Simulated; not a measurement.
Reaction (ligand exchange at the Si–N bond): `CO[SiH2]N` + CH₃OH → `CO[SiH2]OC` + NH₃

Program: an electronic-structure code. Geometries: PBE0-D4/def2-TZVP. ΔE: electronic, gas phase. CBS: MP2 limit from def2 TZ/QZ plus the TZ coupled-cluster correction, frozen cores. This one scheme is used for every species. DFT in def2-TZVPP. One conformer a species, not always the lowest.

`CO[SiH2]N`:

```xyz
11

C    -0.523   -1.627    0.272
O     0.577   -0.815    0.603
Si    0.912    0.591   -0.184
N    -0.266    1.820   -0.079
H    -1.472   -1.120    0.480
H    -0.508   -1.917   -0.786
H    -0.476   -2.534    0.877
H     1.050    0.312   -1.639
H     2.167    1.042    0.455
H    -0.985    1.936   -0.772
H    -0.475    2.312    0.773
```

CH₃OH:

```xyz
6

C     0.263    0.145    0.191
O    -0.495   -0.886   -0.399
H     1.085   -0.329    0.727
H    -0.319    0.733    0.911
H     0.692    0.828   -0.554
H    -1.227   -0.491   -0.876
```

`CO[SiH2]OC`:

```xyz
13

C    -1.516   -1.497    0.160
O    -0.469   -1.113   -0.701
Si   -0.133    0.445   -1.075
O     0.406    1.321    0.197
C     1.640    1.085    0.837
H    -2.445   -0.962   -0.069
H    -1.692   -2.567    0.032
H    -1.257   -1.309    1.207
H     0.912    0.355   -2.122
H    -1.363    1.148   -1.512
H     1.877    1.951    1.458
H     2.451    0.945    0.112
H     1.590    0.198    1.477
```

NH₃:

```xyz
4

N     0.246   -0.076   -0.114
H    -0.243   -0.868    0.284
H     0.370    0.601    0.629
H    -0.373    0.343   -0.798
```

| level | ΔE (kJ/mol) |
| --- | --- |
| ωB97X-V | -47.1 |
| PBE0 | -41.6 |

(1) What does CCSD(T)/CBS give? (Best estimate.)

Largest T1 diagnostic among the species: 0.011.

## Answers

(1) Computed: -48.0 kJ/mol. The listed levels differ from it by 0.9, 6.4 kJ/mol.

The D4 term adds −3.0 kJ/mol with B3LYP and −1.9 kJ/mol with PBE0; it sums over pairs of atoms, weighted by their polarisabilities, and B3LYP, whose exchange is more repulsive, gets the larger term.

B3LYP here is the variant with VWN-RPA as its local correlation; programs differ in this.

CCSD(T)/CBS has its own doubt, a few kJ/mol and more with outer-core shells, so smaller differences from it don't rank the levels.

Wall times of runs on species here (4 to 13 atoms): PBE0-D4/def2-TZVPP single point (4 runs), 0.46 to 3.4 s each on 2 to 4 threads; wB97X-V/def2-TZVPP single point (4 runs), 1.9 to 8.5 s each on 2 to 4 threads; CCSD(T)/def2-TZVPP single point (4 runs), 1.6 s to 2.5 min each on 2 to 4 threads, plus one NVIDIA H100 GPU for one of the runs; PBE0-D4/def2-TZVP relaxation (4 runs), 2.4 to 53 s each on 2 to 4 threads, plus one NVIDIA H100 GPU for one of the runs; PBE0-D4/def2-TZVP vibrational analysis (3 runs), 7.5 s to 3.4 min each on 2 to 4 threads. They ran on AMD EPYC 7R13 or Intel Xeon Platinum 8259CL (where recorded). Some hosts and some GPUs were shared with other jobs. The program was a development build.
